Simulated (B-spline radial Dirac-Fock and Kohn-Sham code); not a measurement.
# Atomic darmstadtium: differential elastic cross section for electrons at 2 keV

Calculated with a radial B-spline solver, using relativistic (Dirac) partial waves in the static field of the Dirac-Fock atom with Furness-McCarthy exchange, without polarisation or absorption potentials.

```tsv
θ (°)	dσ/dΩ (a₀²/sr)	Sherman function
0	184	0.000
1	176	0.000
2	154	0.000
3	125	0.000
5	69.9	0.000
7	35.4	0.000
10	13.2	-0.001
15	3.96	-0.012
20	1.83	-0.019
25	1.04	-0.003
30	0.673	0.038
40	0.341	0.094
50	0.169	-0.047
60	0.0980	-0.284
70	0.113	-0.043
80	0.123	0.217
90	0.0641	0.448
100	0.00853	0.131
110	0.0568	-0.437
120	0.157	-0.165
130	0.155	-0.059
140	0.0407	0.027
150	0.0226	-0.285
160	0.277	-0.069
170	0.675	-0.027
180	0.870	0.000
```

The total elastic cross section is 8.30 a₀², the first transport cross section 1.63 a₀² and the second, weighted with (3/2) sin²θ, 1.63 a₀². The mean deflection is ⟨1 − cos θ⟩ = 0.196, and 8.0 % of the collisions scatter beyond 90°.

On this grid of angles the cross section has minima near 60°, 100°, 150°.

Phase shifts modulo π (rad) for κ = −1 to −5: -0.615, 0.068, 1.176, -0.772, 0.675.
